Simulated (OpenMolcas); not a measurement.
# Cu2+: moving the ligands

Cu2+ with 4 ligands (cyanide (C-bound)) in tetrahedral coordination (Td) at 1.95 Å. A charge of +0.5 e stands 3.2 Å behind each ligand. Ligand basis ANO-RCC-VDZP.
```
Cu    0.0000    0.0000    0.0000
C     1.1258    1.1258    1.1258
N     1.7956    1.7956    1.7956
C     1.1258   -1.1258   -1.1258
N     1.7956   -1.7956   -1.7956
C    -1.1258    1.1258   -1.1258
N    -1.7956    1.7956   -1.7956
C    -1.1258   -1.1258    1.1258
N    -1.7956   -1.7956    1.7956
```

* Program: OpenMolcas 26.06
* Method: CASSCF
* Basis: ANO-RCC-VDZP [5s4p2d1f]
* Scalar Hamiltonian: DKH2, point nucleus
* Active space: 9 electrons in 5 orbitals (3d)
* State averaging: 2S+1 = 2 even, 5 roots
* Spin-orbit coupling: RASSI with atomic mean-field integrals over the reference wave functions

Runs around this geometry, states (labels of Td). Energies in cm-1 above the lowest state or level, χT in cm3 K/mol; under a threefold ground state the first gap can be a small split of the lowest multiplet, not the spin-orbit step; 10Dq is the gap between the two states; 10Dq is negative for this site.

| R (Å) | Ground state | First state of that spin | 10Dq | First gap with spin-orbit (degeneracies) | χT at 300 K |
| --- | --- | --- | --- | --- | --- |
| 1.86 | 2T2 | 2E 5846 | -5846 | 946.4 (2, 4) | 0.640 |
| 1.95 | 2T2 | 2E 4649 | -4649 | 940.5 (2, 4) | 0.697 |
| 2.01 | 2T2 | 2E 4012 | -4012 | 923.6 (2, 4) | 0.736 |

Taking |10Dq| as R^-n, n = -ln(4012 / 5846) / ln(2.01 / 1.86) = 4.9 between the shortest and longest distance. The point-charge formula for a cubic d site gives n = 5.

An orbital triplet at a regular site is open to Jahn-Teller coupling, which can distort the site and quench the lowest spin-orbit gaps and is left out. Ligand-to-metal charge-transfer states are missing. No π* orbital is active, which lowers the field, and the bond length is a model value, so 10Dq can be off either way by tens of per cent, and charge-transfer states below the high d-d states are missing. No measured value stands beside these numbers; the geometry is a model, was not optimised and need not be the one that this ion takes.

Timing: 3 timed runs behind this (inputs of 9 atoms) needed 21 to 24 s of wall time each, on one thread of Arm Neoverse V1. Launch command: `OMP_NUM_THREADS=1 MOLCAS_MEM=2457 MOLCAS_PROJECT=a pymolcas a.inp > a.log`. The hosts were shared with other jobs, which can slow a run.
